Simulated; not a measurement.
Pulling the pair apart

The pair of H$_{2}$ (SMILES [H][H], atoms 1–2) and C$_{3}$H$_{3}$N (SMILES C=CC#N, atoms 3–9), both closed shells, in one local arrangement (a lower one may exist), relaxed at PBE0-D4/def2-TZVP:

```xyz
9
angstrom
H -0.5263 -1.6848 -4.4199
H -0.4836 -1.4008 -3.7297
C 0.2212 0.2768 2.1989
C 0.2202 0.8960 1.0228
C -0.0453 0.2201 -0.2014
N -0.2562 -0.3069 -1.2034
H 0.0169 -0.7836 2.2818
H 0.4283 0.8248 3.1094
H 0.4248 1.9583 0.9414
```

C$_{3}$H$_{3}$N is shifted rigidly along the line between the mean atom positions of the two fragments (negative: closer). Counterpoise interaction energies in kJ/mol. Program: an electronic-structure code. Basis: def2-TZVPPD. Cores are frozen in the correlated methods.

```tsv
shift (Å)	HF	r2SCAN-D4	PBE0-D4
-0.28	1.6	-0.1	-2.2
-0.14	0.1	-1.0	-2.9
0.00	-0.7	-1.4	-3.1
0.14	-1.1	-1.5	-3.0
0.33	-1.3	-1.5	-2.7
0.69	-1.2	-1.2	-2.1
1.38	-0.7	-0.7	-1.1
2.76	-0.3	-0.3	-0.4
```

(1) What does CCSD(T) give at these shifts? (To be estimated.)

No T1 diagnostic of these runs exceeds 0.014. The restricted Hartree–Fock reference is unstable towards an unrestricted one here.

Answers

(1) By the calculation: -1.2, -2.1, -2.4, -2.4, -2.2, -1.7, -0.9, -0.3 kJ/mol. For zero shift, CCSD(T) at an estimated basis limit (MP2 extrapolated from triple and quadruple zeta, plus CCSD(T) − MP2 in triple zeta) gives -2.6 kJ/mol. These are counterpoise interaction energies, counted from the two frozen fragments.

For scale, one of the runs: CCSD(T)/def2-TZVPPD, 233 basis functions, launched by `dft run in.yaml --threads 4 --pin off --events-out ev --progress --plain --max-ram 9574MiB`. Time: 18 s of wall clock on 4 CPU threads of an Intel Xeon 6975P-C; the host was shared. Peak host memory: 4.7 GiB.
